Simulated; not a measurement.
Reactions of C3H7BO (`BC=C(C)O`).

Gas-phase electronic energies from the program, PBE0-D4/def2-TZVP geometries. CCSD(T)/CBS is the MP2 limit (def2-TZVPP, def2-QZVPP) plus CCSD(T) − MP2 in def2-TZVPP, frozen cores. This one scheme is used for every species. Double bonds are as drawn, so ΔE can hold a change between cis and trans. DFT in def2-TZVPP. For Se outer-core shells are correlated without core-valence functions, which leaves a few kJ/mol of doubt a bond. Scalar relativity is left out up to krypton. One conformer a species, not always the lowest.

```
                                             reaction  r2SCAN-D4 (kcal/mol)  B2PLYP (kcal/mol)
                            `B/C=C(\C)O` → `B/C=C/CO`                  17.5               14.5
`B/C=C(\C)O` + `N[SiH2]CO` → `BN[SiH2]CO` + `C=C(C)O`                 -19.4              -21.5
         `B/C=C(\C)O` + H₂Se → `C/C(O)=C\[SeH]` + BH₃                  27.3               25.1
  `B/C=C(\C)O` + `O[SiH2]F` → `BO[SiH2]F` + `C=C(C)O`                 -19.0              -21.4
                  `B/C=C(\C)O` + H₂ → `C=C(C)O` + BH₃                  10.9                7.2
                          `B/C=C(\C)O` → `B/C(O)=C/C`                   6.7                5.7
```

**Question.** Give the CCSD(T)/CBS values in the same order. (Best estimate.)

**Answer.** Computed: 13.5, -21.8, 23.5, -21.4, 7.1, 5.2 kcal/mol.

Largest T1 diagnostic: 0.013, for `B/C=C(\C)O`.

Wall times of runs on species here (2 to 13 atoms): PBE0-D4/def2-TZVPP single point (12 runs), 0.05 to 4.1 s each; PBE0-D4/def2-TZVP vibrational analysis (8 runs), 0.15 s to 3.1 min each. They ran on 2 to 4 threads of various AMD EPYC and Arm Neoverse processors (where recorded). Some hosts were shared, and the program was a development build.
